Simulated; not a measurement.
The cluster Si₂C₄⁺. Total charge 1; doublet. Geometry PBE-D4/def2-SVP.

```xyz
6

Si    0.533   -2.637   -0.874
Si   -0.963   -1.276    0.879
C     0.391   -0.895   -0.520
C     0.009    2.902    0.326
C     0.081    0.312   -0.051
C    -0.051    1.594    0.240
```

LC-ωPBE has ω = 0.4 bohr⁻¹. Another isomer (doublet) lies 2.02 eV lower at PBE0-D4/def2-TZVP; other spin states weren't run for this one.

Q: Estimate the α-spin orbital energies around the gap (eV) with PBE-D4/def2-TZVP, BLYP-D4/def2-TZVP, r2SCAN-D4/def2-TZVP, PBE0-D4/def2-TZVP, LC-ωPBE/def2-TZVP.

A: 
| orbital | PBE-D4/def2-TZVP | BLYP-D4/def2-TZVP | r2SCAN-D4/def2-TZVP | PBE0-D4/def2-TZVP | LC-ωPBE/def2-TZVP |
| --- | --- | --- | --- | --- | --- |
| HOMO−9 | -21.73 | -21.51 | -22.58 | -23.92 | -27.01 |
| HOMO−8 | -19.44 | -19.25 | -20.03 | -21.29 | -24.40 |
| HOMO−7 | -17.63 | -17.40 | -18.11 | -19.26 | -22.50 |
| HOMO−6 | -15.14 | -14.87 | -15.47 | -16.43 | -19.41 |
| HOMO−5 | -14.10 | -13.88 | -14.44 | -15.42 | -18.34 |
| HOMO−4 | -13.38 | -13.24 | -13.65 | -14.59 | -17.33 |
| HOMO−3 | -12.60 | -12.39 | -12.85 | -13.69 | -16.48 |
| HOMO−2 | -12.49 | -12.22 | -12.69 | -13.46 | -16.14 |
| HOMO−1 | -11.96 | -11.73 | -12.43 | -13.38 | -15.78 |
| HOMO | -11.45 | -11.20 | -11.75 | -12.42 | -14.74 |
| LUMO | -9.81 | -9.57 | -9.75 | -9.07 | -7.10 |
| LUMO+1 | -8.98 | -8.81 | -8.84 | -8.08 | -5.83 |
| LUMO+2 | -7.87 | -7.67 | -7.77 | -7.10 | -5.08 |
| LUMO+3 | -7.21 | -7.01 | -7.01 | -6.35 | -4.30 |
| LUMO+4 | -7.16 | -7.00 | -6.99 | -6.18 | -3.85 |
| LUMO+5 | -5.64 | -5.51 | -5.28 | -4.74 | -2.57 |
| β HOMO | -11.54 | -11.37 | -11.91 | -12.98 | -15.49 |
| β LUMO | -10.65 | -10.47 | -10.44 | -9.83 | -7.66 |

Wall time of the runs with 6 atoms in the input: BLYP-D4/def2-TZVP single point, 3.5 s; PBE-D4/def2-TZVP single point, 3.5 s; PBE0-D4/def2-TZVP single point, 5.5 s; r2SCAN-D4/def2-TZVP single point, 8 s; LC-wPBE/def2-TZVP single point, 9.5 s. They ran on 4 threads of Arm Neoverse V2. Launch command: `dft run in.yaml --threads 4 --pin off --events-out ev --progress --plain --max-ram 8704MiB`. This isn't a like-for-like benchmark. The hosts were shared, so the times are rough. The program was a development build.
